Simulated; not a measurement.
H$_{7}$Ge$_{3}$, charge +1, singlet, geometry from GFN2-xTB (a state made from the parent by changing its charge); PBE/6-31G* run with an electronic-structure code.

The input:
Input:
```yaml
crystal:
  periodic: [false, false, false]
  atoms:
    - {symbol: Ge, position_ang: [2.10517554, 0.54051436, -0.10919546]}
    - {symbol: Ge, position_ang: [-0.00563252, -0.83524461, -0.31411697]}
    - {symbol: Ge, position_ang: [-2.08063601, 0.28223317, 0.41586544]}
    - {symbol: H, position_ang: [3.14162092, 0.62685163, 1.04993903]}
    - {symbol: H, position_ang: [2.73953943, 1.57426415, -1.08683045]}
    - {symbol: H, position_ang: [0.23661917, -1.17295556, -1.78334654]}
    - {symbol: H, position_ang: [0.57347034, -2.02605648, 0.44626259]}
    - {symbol: H, position_ang: [-3.15341794, -0.74232271, 0.24126009]}
    - {symbol: H, position_ang: [-2.26261313, 1.47000286, -0.47692958]}
    - {symbol: H, position_ang: [-1.88024295, 0.67012238, 1.84794890]}
basis:
  gaussian:
    orbitals: 6-31G*
hamiltonian:
  xc: pbe
total_charge: 1
```

What the program printed (banner, timings and long lists left out):

```
Functional definition: PBE
1401 factors; their error is unknown
mean field evaluation 1: about -169609.9069 eV, gradient 2.7e1 eV
mean field evaluation 2: about -169605.3963 eV, gradient 4.2e1 eV
mean field evaluation 4: about -169611.6675 eV, gradient 2.9e0 eV
mean field evaluation 8: about -169611.6772 eV, gradient 9.3e-2 eV
mean field evaluation 16: about -169611.6497 eV, gradient 2.5e-5 eV
mean field -169611.64974363 eV, -6233.1131611728 hartree, gradient 2.5e-5 eV, S^2 0.000000; 0 other end points of the search recorded, 0 dependent functions left out
reference -169611.64979566 eV, -6233.1131630852 hartree; 51, 51 occupied and 68, 68 virtual orbitals, 1401 factors
Total energy: -169611.64979566 eV, -6233.1131630852 hartree
```
